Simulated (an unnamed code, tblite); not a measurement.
Removing and adding an electron: `C[Si](C)(C)[Si](C)(C)[Si](C)(C)[Si](C)(C)[Si](C)(C)[Si](C)(C)[Si](C)(C)C`. The state is a singlet with charge 0. Geometry: PBE-D4/def2-SVP. The unnamed code, gas phase; energy differences of separate SCF runs; the oxidised species was run as a doublet alone; the reduced species was run as a doublet alone.

Cartesian coordinates in Å:
```
C -4.667 3.335 2.896
Si -2.956 2.865 2.208
C -1.700 4.190 2.741
C -3.045 2.828 0.310
Si -2.328 0.780 3.118
C -1.969 1.053 4.978
C -3.773 -0.460 2.967
Si -0.371 -0.076 2.104
C 0.811 1.362 1.681
C 0.505 -1.207 3.373
Si -0.895 -1.413 0.232
C -1.650 -3.038 0.900
C -2.171 -0.607 -0.936
Si 1.047 -1.963 -1.001
C 2.541 -2.209 0.163
C 0.717 -3.616 -1.904
Si 1.506 -0.346 -2.657
C 0.246 -0.570 -4.075
C 1.379 1.443 -2.003
Si 3.684 -0.674 -3.507
C 3.915 0.380 -5.074
C 4.970 -0.137 -2.213
C 3.970 -2.502 -3.948
H -4.991 4.328 2.516
H -5.437 2.592 2.603
H -4.651 3.386 4.005
H -1.633 4.254 3.846
H -2.000 5.190 2.362
H -0.686 3.967 2.351
H -3.352 3.819 -0.086
H -2.060 2.574 -0.134
H -3.778 2.077 -0.049
H -2.857 1.468 5.499
H -1.128 1.762 5.120
H -1.697 0.098 5.474
H -3.513 -1.436 3.426
H -4.040 -0.643 1.906
H -4.676 -0.071 3.483
H 1.765 0.982 1.263
H 1.047 1.950 2.593
H 0.365 2.052 0.937
H 1.441 -1.632 2.954
H -0.150 -2.050 3.674
H 0.766 -0.636 4.288
H -2.573 -2.843 1.485
H -1.911 -3.720 0.063
H -0.933 -3.569 1.559
H -2.404 -1.290 -1.779
H -3.118 -0.385 -0.403
H -1.792 0.344 -1.362
H 2.311 -2.958 0.949
H 3.424 -2.572 -0.404
H 2.825 -1.262 0.667
H 0.517 -4.429 -1.175
H 1.587 -3.917 -2.524
H -0.165 -3.534 -2.571
H 0.307 -1.591 -4.505
H 0.443 0.155 -4.893
H -0.793 -0.410 -3.720
H 1.588 2.168 -2.816
H 0.364 1.657 -1.607
H 2.105 1.627 -1.186
H 3.194 0.085 -5.865
H 3.758 1.457 -4.858
H 4.940 0.262 -5.487
H 4.878 -0.729 -1.280
H 6.001 -0.269 -2.603
H 4.844 0.934 -1.948
H 3.914 -3.147 -3.046
H 3.213 -2.867 -4.672
H 4.973 -2.646 -4.404
```

The xTB rows come from tblite. Single mean-field runs in def2-SVP are fitted with def2-universal-jkfit.

| level | −HOMO (eV) | vertical IE (eV) | −LUMO (eV) | vertical EA (eV) | HOMO–LUMO gap (eV) | IE − EA (eV) | remarks |
| --- | --- | --- | --- | --- | --- | --- | --- |
| GFN1-xTB | 9.75 | 11.16 | 6.85 | 5.27 | 2.91 | 5.89 | – |
| PBE0-D4/def2-SVP | 6.00 | 7.18 | -0.06 | -1.03 | 6.06 | 8.21 | HOMO above zero (-1 doublet) |

Estimate the rows for GFN2-xTB, PBE-D4/def2-SVP.


```csv
level,−HOMO (eV),vertical IE (eV),−LUMO (eV),vertical EA (eV),HOMO–LUMO gap (eV),IE − EA (eV),remarks
GFN2-xTB,8.42,10.00,5.18,3.49,3.24,6.51,–
PBE-D4/def2-SVP,4.99,6.74,0.64,-0.81,4.35,7.55,HOMO above zero (-1 doublet)
```

   A HOMO above zero means that the electron is unbound at that level or that self-interaction error raises the level; the energy of removing that electron tells which. Raw xTB energy differences between charge states are shifted by several eV; the methods need an empirical correction for them. Sets without diffuse functions give affinities that are too small. A negative affinity means that the extra electron isn't bound; its size then hangs on the basis.

Wall time of the runs with 71 atoms in the input: PBE-D4/def2-SVP single point in the unnamed code (3 runs), 7.5 to 10 s each on one NVIDIA H100 GPU, with 2 threads; PBE0-D4/def2-SVP single point in the unnamed code (3 runs), 11 to 14 s each on one NVIDIA H100 GPU, with 2 threads. They ran on 2 threads of AMD EPYC 7R13, plus one NVIDIA H100 GPU. The times give a sense of scale, and aren't a controlled comparison. The hosts and some GPUs were shared with other jobs. The unnamed code was a development build.
